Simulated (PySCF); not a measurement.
Molecule: SMILES [BH3-][PH2+]B(C)CC, C₃H₁₃B₂P.

Bonds (- single, = double, # triple, : aromatic): B1-P2, P2-B3, B3-C4, B3-C5, C5-C6. B1 carries H7, H8, H9; P2 carries H10, H11; C4 carries H12, H13, H14; C5 carries H15, H16; C6 carries H17, H18, H19. Formal charges: B1 -1, P2 +1.

Frames of a GFN2-xTB Langevin trajectory at 600 K; GIAO PBE0/pcSseg-1 shieldings in PySCF 2.14.0 with density-fitted response routines, gas phase, non-relativistic; equivalent atoms averaged within each frame.

Chemical shifts δ = σref − σ; ¹¹B (σref 100.07) vs BF3·OEt2; H3PO4 for ³¹P (σref 318.38); ¹³C (σref 186.93) and ¹H (σref 31.72) against TMS, all at this level. The references are static minima.

How do the shifts (ppm) fluctuate along the trajectory?

Answers


```tsv
time (fs)	B3	B1	P2	C4	C5	C6	H10/H11	H17/H18/H19	H7/H8/H9	H12/H13/H14
250	101.7	-47.6	-134.9	33.7	32.2	18.9	4.41	2.51	2.50	2.45
425	53.7	-54.7	-147.3	24.0	37.6	0.1	4.16	1.59	0.59	0.90
625	94.2	-50.8	-136.8	14.2	40.3	22.1	3.12	2.33	1.60	2.28
800	88.5	-59.2	-122.7	18.9	45.1	10.9	4.45	1.83	0.34	1.50
1000	85.4	-68.0	-136.1	9.6	27.7	5.8	4.54	0.44	0.44	1.04
mean of frames	84.7	-56.1	-135.6	20.1	36.6	11.6	4.14	1.74	1.09	1.64
standard deviation	18.4	8.0	8.8	9.3	6.8	9.1	0.58	0.82	0.93	0.70
```

5 frames give an uncertainty of the mean of about the standard deviation over 2.2 at best, since frames this close in time may not be independent; classical motion lacks zero-point vibration, and the reference would need the same averaging.

Run times: 5 timed runs behind this (PBE0/pcSseg-1 NMR shielding; inputs of 19 atoms) took 19 s of wall time each, on one thread of Intel Xeon Platinum 8488C. The hosts were shared, so the times are rough.
